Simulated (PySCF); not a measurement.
PySCF input file for CH₃Cl₂Si, SMILES C[Si](Cl)Cl, multiplicity 2, r2SCAN/def2-TZVPD. Coordinates come from a PBE0-D3(BJ)/def2-SVP optimisation. The isomer is the one that the SMILES or the coordinates give; other isomers of the formula were not compared.

```python
import numpy as np
from pyscf import gto, scf, dft, lo
from pyscf.data import radii
from pyscf.prop.polarizability import uks as pol

mol = gto.M(
    atom='''
    C     0.25411817    2.02810411    0.00000001
    Si   -0.51471607    0.32146492    0.00000000
    Cl    0.13053293   -0.69908999   -1.68645456
    Cl    0.13053293   -0.69909000    1.68645455
    H     1.35156590    1.92891160    0.00000001
    H    -0.05418480    2.58550738   -0.89674523
    H    -0.05418480    2.58550737    0.89674526
    ''',
    basis='def2-TZVPD',
    charge=0,
    spin=1,
    max_memory=1600,
    verbose=4,
)
mf = dft.UKS(mol, xc='r2scan').density_fit(auxbasis='def2-universal-jkfit')
mf.grids.level = 4
mf.conv_tol = 1e-10
mf.max_cycle = 100
mf.kernel()
fine, coarse = mf.grids, dft.Grids(mol).set(level=1).build(with_non0tab=True)
for _ in range(3):  # follow internal instabilities
    mf.grids = coarse
    mo, _, stable, _ = mf.stability(return_status=True, nroots=4)
    mf.grids = fine
    if stable:
        break
    mf.kernel(mf.make_rdm1(mo, mf.mo_occ))
mf.analyze()

# [left out here: the lines that compute and print the populations, bond orders and multipoles]
```

Output:

```
PySCF version 2.14.0

[INPUT] verbose = 4
[INPUT] num. atoms = 7
[INPUT] num. electrons = 57
[INPUT] charge = 0
[INPUT] spin (= nelec alpha-beta = 2S) = 1
[INPUT] symmetry False subgroup None
[INPUT] Mole.unit = angstrom
[INPUT] Symbol           X                Y                Z      unit          X                Y                Z       unit  Magmom
[INPUT]  1 C      0.254118170000   2.028104110000   0.000000010000 AA    0.480213744576   3.832561320005   0.000000018897 Bohr   0.0
[INPUT]  2 Si    -0.514716070000   0.321464920000   0.000000000000 AA   -0.972672404212   0.607480657455   0.000000000000 Bohr   0.0
[INPUT]  3 Cl     0.130532930000  -0.699089990000  -1.686454560000 AA    0.246671487937  -1.321088617525  -3.186937239924 Bohr   0.0
[INPUT]  4 Cl     0.130532930000  -0.699090000000   1.686454550000 AA    0.246671487937  -1.321088636422   3.186937221027 Bohr   0.0
[INPUT]  5 H      1.351565900000   1.928911600000   0.000000010000 AA    2.554089390301   3.645114642497   0.000000018897 Bohr   0.0
[INPUT]  6 H     -0.054184800000   2.585507380000  -0.896745230000 AA   -0.102394432114   4.885900841242  -1.694602888210 Bohr   0.0
[INPUT]  7 H     -0.054184800000   2.585507370000   0.896745260000 AA   -0.102394432114   4.885900822345   1.694602944902 Bohr   0.0

nuclear repulsion = 257.685425187718
number of shells = 75
number of NR pGTOs = 298
number of NR cGTOs = 199
basis = def2-TZVPD
ecp = {}


[settings echo left out]
init E= -1249.95984783305
  alpha nocc = 29  HOMO = -0.184675895377843  LUMO = -0.0341297508307309
  beta  nocc = 28  HOMO = -0.351672636861704  LUMO = -0.184675895377847

WARN: HOMO -0.184675895377843 >= LUMO -0.184675895377847

cycle= 1 E= -1249.76767847685  delta_E= 0.192  |g|= 0.322  |ddm|=  1.6
  alpha nocc = 29  HOMO = -0.204371621383437  LUMO = 0.00168024077029653
  beta  nocc = 28  HOMO = -0.263864004948784  LUMO = -0.133001850377042
  HOMO = -0.204371621383  LUMO = -0.133001850377  gap/eV = 1.94207
[...]
spin_pop of  6 H 1s       -0.00312
spin_pop of  6 H 2s        0.00012
spin_pop of  6 H 3s        0.00003
spin_pop of  6 H 2px       0.00003
spin_pop of  6 H 2py       0.00002
spin_pop of  6 H 2pz      -0.00000
spin_pop of  6 H 3px       0.00006
spin_pop of  6 H 3py       0.00002
spin_pop of  6 H 3pz       0.00000
 ** Mulliken Spin Density (per atom)  **
spin density of  0 C =      0.06356
spin density of  1 Si =      0.76966
spin density of  2 Cl =      0.07348
spin density of  3 Cl =      0.07348
spin density of  4 H =      0.02552
spin density of  5 H =     -0.00285
spin density of  6 H =     -0.00285
 ** Mulliken pop alpha/beta on meta-lowdin orthogonal AOs **
 ** Mulliken pop       alpha | beta **
pop of  0 C 1s        0.99995 | 0.99995
pop of  0 C 2s        0.55444 | 0.54351
pop of  0 C 3s        0.00106 | 0.00084
pop of  0 C 4s        0.00181 | 0.00112
pop of  0 C 5s        0.00040 | 0.00006
pop of  0 C 6s        0.00028 | 0.00021
pop of  0 C 2px       0.58122 | 0.56667
pop of  0 C 2py       0.61216 | 0.57906
pop of  0 C 2pz       0.57351 | 0.57051
pop of  0 C 3px       0.00072 | 0.00044
pop of  0 C 3py       0.00057 | 0.00065
pop of  0 C 3pz       0.00084 | 0.00079
pop of  0 C 4px       0.00025 | 0.00029
pop of  0 C 4py       0.00044 | 0.00035
pop of  0 C 4pz       0.00021 | 0.00020
pop of  0 C 3dxy      0.00039 | 0.00059
pop of  0 C 3dyz      0.00033 | 0.00035
pop of  0 C 3dz^2     0.00068 | 0.00063
pop of  0 C 3dxz      0.00040 | 0.00037
pop of  0 C 3dx2-y2    0.00042 | 0.00030
pop of  0 C 4dxy      0.00017 | 0.00014
pop of  0 C 4dyz      0.00054 | 0.00056
pop of  0 C 4dz^2     0.00015 | 0.00013
pop of  0 C 4dxz      0.00007 | 0.00007
pop of  0 C 4dx2-y2    0.00034 | 0.00036
pop of  0 C 5dxy      0.00019 | 0.00020
pop of  0 C 5dyz      0.00015 | 0.00015
pop of  0 C 5dz^2     0.00022 | 0.00010
pop of  0 C 5dxz      0.00011 | 0.00012
pop of  0 C 5dx2-y2    0.00008 | 0.00003
pop of  0 C 4f-3      0.00003 | 0.00002
pop of  0 C 4f-2      0.00001 | 0.00001
pop of  0 C 4f-1      0.00055 | 0.00053
pop of  0 C 4f+0      0.00001 | 0.00001
pop of  0 C 4f+1      0.00022 | 0.00020
pop of  0 C 4f+2      0.00003 | 0.00003
pop of  0 C 4f+3      0.00052 | 0.00038
pop of  1 Si 1s        0.99999 | 0.99999
pop of  1 Si 2s        0.99989 | 0.99987
pop of  1 Si 3s        0.71438 | 0.47360
pop of  1 Si 4s        0.00534 | 0.00232
pop of  1 Si 5s        0.00022 | 0.00021
pop of  1 Si 6s        0.00025 | 0.00024
pop of  1 Si 2px       0.99995 | 0.99995
pop of  1 Si 2py       0.99995 | 0.99996
pop of  1 Si 2pz       0.99994 | 0.99995
pop of  1 Si 3px       0.65865 | 0.14926
pop of  1 Si 3py       0.32308 | 0.31644
pop of  1 Si 3pz       0.27397 | 0.26994
pop of  1 Si 4px       0.00159 | 0.00130
pop of  1 Si 4py       0.00436 | 0.00420
pop of  1 Si 4pz       0.00532 | 0.00508
pop of  1 Si 5px       0.00009 | 0.00010
pop of  1 Si 5py       0.00062 | 0.00060
pop of  1 Si 5pz       0.00034 | 0.00033
pop of  1 Si 6px       0.00003 | 0.00000
pop of  1 Si 6py       0.00003 | 0.00003
pop of  1 Si 6pz       0.00001 | 0.00001
pop of  1 Si 3dxy      0.00363 | 0.00395
pop of  1 Si 3dyz      0.00436 | 0.00477
pop of  1 Si 3dz^2     0.00776 | 0.00664
pop of  1 Si 3dxz      0.00529 | 0.00544
pop of  1 Si 3dx2-y2    0.00908 | 0.00389
pop of  1 Si 4dxy      0.00056 | 0.00053
pop of  1 Si 4dyz      0.00172 | 0.00164
pop of  1 Si 4dz^2     0.00107 | 0.00108
pop of  1 Si 4dxz      0.00047 | 0.00046
pop of  1 Si 4dx2-y2    0.00047 | 0.00063
pop of  1 Si 5dxy      0.00025 | 0.00023
pop of  1 Si 5dyz      0.00037 | 0.00036
pop of  1 Si 5dz^2     0.00043 | 0.00039
pop of  1 Si 5dxz      0.00012 | 0.00017
pop of  1 Si 5dx2-y2    0.00036 | 0.00013
pop of  1 Si 4f-3      0.00013 | 0.00030
pop of  1 Si 4f-2      0.00014 | 0.00017
pop of  1 Si 4f-1      0.00079 | 0.00075
pop of  1 Si 4f+0      0.00052 | 0.00069
pop of  1 Si 4f+1      0.00028 | 0.00034
pop of  1 Si 4f+2      0.00032 | 0.00050
pop of  1 Si 4f+3      0.00027 | 0.00032
pop of  2 Cl 1s        0.99999 | 0.99999
pop of  2 Cl 2s        0.99989 | 0.99989
pop of  2 Cl 3s        0.93358 | 0.93195
pop of  2 Cl 4s        0.00131 | 0.00086
pop of  2 Cl 5s        0.00060 | 0.00033
pop of  2 Cl 6s        0.00022 | 0.00009
pop of  2 Cl 2px       0.99997 | 0.99997
pop of  2 Cl 2py       0.99997 | 0.99997
pop of  2 Cl 2pz       0.99997 | 0.99996
pop of  2 Cl 3px       0.96215 | 0.89886
pop of  2 Cl 3py       0.92009 | 0.92091
pop of  2 Cl 3pz       0.83957 | 0.83284
pop of  2 Cl 4px       0.00199 | 0.00044
pop of  2 Cl 4py       0.00101 | 0.00094
pop of  2 Cl 4pz       0.00116 | 0.00107
pop of  2 Cl 5px       0.00025 | 0.00025
pop of  2 Cl 5py       0.00024 | 0.00022
pop of  2 Cl 5pz       0.00030 | 0.00024
pop of  2 Cl 6px       0.00017 | 0.00011
pop of  2 Cl 6py       0.00008 | 0.00009
pop of  2 Cl 6pz       0.00009 | 0.00008
pop of  2 Cl 7px       0.00005 | 0.00003
pop of  2 Cl 7py       0.00004 | 0.00004
pop of  2 Cl 7pz       0.00007 | 0.00007
pop of  2 Cl 3dxy      0.00094 | 0.00107
pop of  2 Cl 3dyz      0.00333 | 0.00336
pop of  2 Cl 3dz^2     0.00272 | 0.00270
pop of  2 Cl 3dxz      0.00196 | 0.00245
pop of  2 Cl 3dx2-y2    0.00097 | 0.00071
pop of  2 Cl 4dxy      0.00015 | 0.00015
pop of  2 Cl 4dyz      0.00028 | 0.00027
pop of  2 Cl 4dz^2     0.00032 | 0.00033
pop of  2 Cl 4dxz      0.00026 | 0.00018
pop of  2 Cl 4dx2-y2    0.00016 | 0.00014
pop of  2 Cl 5dxy      0.00007 | 0.00007
pop of  2 Cl 5dyz      0.00014 | 0.00010
pop of  2 Cl 5dz^2     0.00010 | 0.00010
pop of  2 Cl 5dxz      0.00008 | 0.00009
pop of  2 Cl 5dx2-y2    0.00012 | 0.00005
pop of  2 Cl 4f-3      0.00002 | 0.00002
pop of  2 Cl 4f-2      0.00017 | 0.00015
pop of  2 Cl 4f-1      0.00025 | 0.00025
pop of  2 Cl 4f+0      0.00012 | 0.00013
pop of  2 Cl 4f+1      0.00015 | 0.00013
pop of  2 Cl 4f+2      0.00011 | 0.00010
pop of  2 Cl 4f+3      0.00003 | 0.00003
pop of  3 Cl 1s        0.99999 | 0.99999
pop of  3 Cl 2s        0.99989 | 0.99989
pop of  3 Cl 3s        0.93358 | 0.93195
pop of  3 Cl 4s        0.00131 | 0.00086
pop of  3 Cl 5s        0.00060 | 0.00033
pop of  3 Cl 6s        0.00022 | 0.00009
pop of  3 Cl 2px       0.99997 | 0.99997
pop of  3 Cl 2py       0.99997 | 0.99997
pop of  3 Cl 2pz       0.99997 | 0.99996
pop of  3 Cl 3px       0.96215 | 0.89886
pop of  3 Cl 3py       0.92009 | 0.92091
pop of  3 Cl 3pz       0.83957 | 0.83284
pop of  3 Cl 4px       0.00199 | 0.00044
pop of  3 Cl 4py       0.00101 | 0.00094
pop of  3 Cl 4pz       0.00116 | 0.00107
pop of  3 Cl 5px       0.00025 | 0.00025
pop of  3 Cl 5py       0.00024 | 0.00022
pop of  3 Cl 5pz       0.00030 | 0.00024
pop of  3 Cl 6px       0.00017 | 0.00011
pop of  3 Cl 6py       0.00008 | 0.00009
pop of  3 Cl 6pz       0.00009 | 0.00008
pop of  3 Cl 7px       0.00005 | 0.00003
pop of  3 Cl 7py       0.00004 | 0.00004
pop of  3 Cl 7pz       0.00007 | 0.00007
pop of  3 Cl 3dxy      0.00094 | 0.00107
pop of  3 Cl 3dyz      0.00333 | 0.00336
pop of  3 Cl 3dz^2     0.00272 | 0.00270
pop of  3 Cl 3dxz      0.00196 | 0.00245
pop of  3 Cl 3dx2-y2    0.00097 | 0.00071
pop of  3 Cl 4dxy      0.00015 | 0.00015
pop of  3 Cl 4dyz      0.00028 | 0.00027
pop of  3 Cl 4dz^2     0.00032 | 0.00033
pop of  3 Cl 4dxz      0.00026 | 0.00018
pop of  3 Cl 4dx2-y2    0.00016 | 0.00014
pop of  3 Cl 5dxy      0.00007 | 0.00007
pop of  3 Cl 5dyz      0.00014 | 0.00010
pop of  3 Cl 5dz^2     0.00010 | 0.00010
pop of  3 Cl 5dxz      0.00008 | 0.00009
pop of  3 Cl 5dx2-y2    0.00012 | 0.00005
pop of  3 Cl 4f-3      0.00002 | 0.00002
pop of  3 Cl 4f-2      0.00017 | 0.00015
pop of  3 Cl 4f-1      0.00025 | 0.00025
pop of  3 Cl 4f+0      0.00012 | 0.00013
pop of  3 Cl 4f+1      0.00015 | 0.00013
pop of  3 Cl 4f+2      0.00011 | 0.00010
pop of  3 Cl 4f+3      0.00003 | 0.00003
pop of  4 H 1s        0.43421 | 0.40985
pop of  4 H 2s        0.00248 | 0.00165
pop of  4 H 3s        0.00120 | 0.00111
pop of  4 H 2px       0.00045 | 0.00046
pop of  4 H 2py       0.00008 | 0.00012
pop of  4 H 2pz       0.00006 | 0.00005
pop of  4 H 3px       0.00010 | 0.00003
pop of  4 H 3py       0.00057 | 0.00036
pop of  4 H 3pz       0.00035 | 0.00034
pop of  5 H 1s        0.42090 | 0.42402
pop of  5 H 2s        0.00176 | 0.00164
pop of  5 H 3s        0.00110 | 0.00108
pop of  5 H 2px       0.00006 | 0.00004
pop of  5 H 2py       0.00026 | 0.00025
pop of  5 H 2pz       0.00027 | 0.00027
pop of  5 H 3px       0.00030 | 0.00024
pop of  5 H 3py       0.00024 | 0.00022
pop of  5 H 3pz       0.00019 | 0.00019
pop of  6 H 1s        0.42090 | 0.42402
pop of  6 H 2s        0.00176 | 0.00164
pop of  6 H 3s        0.00110 | 0.00108
pop of  6 H 2px       0.00006 | 0.00004
pop of  6 H 2py       0.00026 | 0.00025
pop of  6 H 2pz       0.00027 | 0.00027
pop of  6 H 3px       0.00030 | 0.00024
pop of  6 H 3py       0.00024 | 0.00022
pop of  6 H 3pz       0.00019 | 0.00019
In total            29.00000 | 28.00000
 [note: PySCF takes these on meta-Lowdin orbitals]
 ** Mulliken atomic charges   ( Nelec_alpha | Nelec_beta ) **
charge of  0C =     -0.60338  (     3.33347      3.26991 )
charge of  1Si =      0.71682  (     7.02642      6.25676 )
charge of  2Cl =     -0.27695  (     8.67521      8.60173 )
charge of  3Cl =     -0.27695  (     8.67521      8.60173 )
charge of  4H =      0.14654  (     0.43949      0.41397 )
charge of  5H =      0.14696  (     0.42510      0.42795 )
charge of  6H =      0.14696  (     0.42510      0.42795 )
Dipole moment(X, Y, Z, Debye): -0.12887,  2.06059,  0.00000
Mulliken charges [-0.5672  0.5815 -0.2986 -0.2986  0.1743  0.2043  0.2043] spin [ 0.0767  0.7649  0.0751  0.0751  0.0387 -0.0153 -0.0153]
lowdin charges [-0.3273 -0.1299  0.1855  0.1855  0.0344  0.026   0.026 ] spin [1.185e-01 6.167e-01 1.255e-01 1.255e-01 1.370e-02 1.000e-04 1.000e-04]
meta_lowdin charges [-0.6034  0.7168 -0.2769 -0.2769  0.1465  0.147   0.147 ] spin [ 0.0636  0.7697  0.0735  0.0735  0.0255 -0.0028 -0.0028]
bond order C1-Si2: Mayer 1.019, Wiberg (Lowdin) 1.235
bond order C1-Cl3: Mayer 0.020, Wiberg (Lowdin) 0.263
bond order Si2-Cl3: Mayer 1.029, Wiberg (Lowdin) 2.060
bond order C1-Cl4: Mayer 0.020, Wiberg (Lowdin) 0.263
bond order Si2-Cl4: Mayer 1.029, Wiberg (Lowdin) 2.060
bond order Cl3-Cl4: Mayer 0.039, Wiberg (Lowdin) 0.294
bond order C1-H5: Mayer 0.931, Wiberg (Lowdin) 0.929
bond order Si2-H5: Mayer 0.098, Wiberg (Lowdin) 0.170
bond order C1-H6: Mayer 0.963, Wiberg (Lowdin) 0.945
bond order Si2-H6: Mayer 0.010, Wiberg (Lowdin) 0.164
bond order H5-H6: Mayer 0.018, Wiberg (Lowdin) 0.123
bond order C1-H7: Mayer 0.963, Wiberg (Lowdin) 0.945
bond order Si2-H7: Mayer 0.010, Wiberg (Lowdin) 0.164
bond order H5-H7: Mayer 0.018, Wiberg (Lowdin) 0.123
bond order H6-H7: Mayer 0.015, Wiberg (Lowdin) 0.125
dipole / D [-0.1289  2.0606  0.    ] traceless quadrupole (Buckingham) / D A [[ 0.1388 -0.1123  0.    ]
 [-0.1123  3.2886  0.    ]
 [ 0.      0.     -3.4273]]
ESP charges [-0.5688  0.2045 -0.1088 -0.1088  0.1962  0.1929  0.1929]
Isotropic polarizability 70.6697538726
Polarizability anisotropy 18.2106574239
```

The calculation finished and met its thresholds.

Cost: very roughly 16 core-minutes.
